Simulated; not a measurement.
Pulling on the Ge1–H2 bond in ClGeH (SMILES [Cl][GeH]) (multiplicity 1 held, fragments rigid). Energies count from the point at 1.606 Å.
Geometry at that point (charge 0, multiplicity 1):
| atom | x (Å) | y (Å) | z (Å) |
|---|---|---|---|
| Ge | 0.5286 | -0.1625 | 0.5049 |
| H | 1.6204 | -0.3833 | -0.6516 |
| Cl | -1.0904 | 0.3284 | -0.9121 |

Restricted levels (R-, RO-) in cc, def2 and unpolarised 6-31G sets keep to the state of the molecule at rest. Active spaces are followed from a long bond inwards. Curves can end on different states.

Frozen-core correlation. Filled d and f shells under p-block atoms count as core.

Run with Gaussian orbitals.

R-PBE/def2-TZVPP gives 380.9 kJ/mol for the energy at R = 5.138 Å.

**Question.** Where do these levels fall relative to PBE: R-r2SCAN/def2-TZVPP, R-B3LYP/def2-TZVPP, R-wB97X-V/def2-TZVPP, R-MP2/def2-TZVPP, R-CCSD(T)/def2-TZVPP, SC-NEVPT2 on CASSCF(2,2)/def2-TZVPP, FIC-MRCISD+Q on CASSCF(2,2)/def2-TZVPP.

**Answer.** R-r2SCAN/def2-TZVPP 34.0; R-B3LYP/def2-TZVPP 40.3; R-wB97X-V/def2-TZVPP 170.3; R-MP2/def2-TZVPP 31.0; R-CCSD(T)/def2-TZVPP -164.3; SC-NEVPT2 on CASSCF(2,2)/def2-TZVPP -107.0; FIC-MRCISD+Q on CASSCF(2,2)/def2-TZVPP -89.3 kJ/mol. 4 of 7 lie above PBE; the widest gap is to R-wB97X-V/def2-TZVPP. R-CCSD(T) falls well below both multireference levels here because restricted coupled cluster breaks down and turns over as the bond is pulled apart: its value is a failure of the method, not the bond's true energy.

Doubts at one or more of the structures used: a restricted determinant that unrestricted orbitals would lower (R-PBE/def2-TZVPP, R-r2SCAN/def2-TZVPP, R-B3LYP/def2-TZVPP, R-wB97X-V/def2-TZVPP, R-MP2/def2-TZVPP, R-CCSD(T)/def2-TZVPP); other coupled-cluster roots lie near (R-CCSD(T)/def2-TZVPP); T1 above 0.05 (R-CCSD(T)/def2-TZVPP).
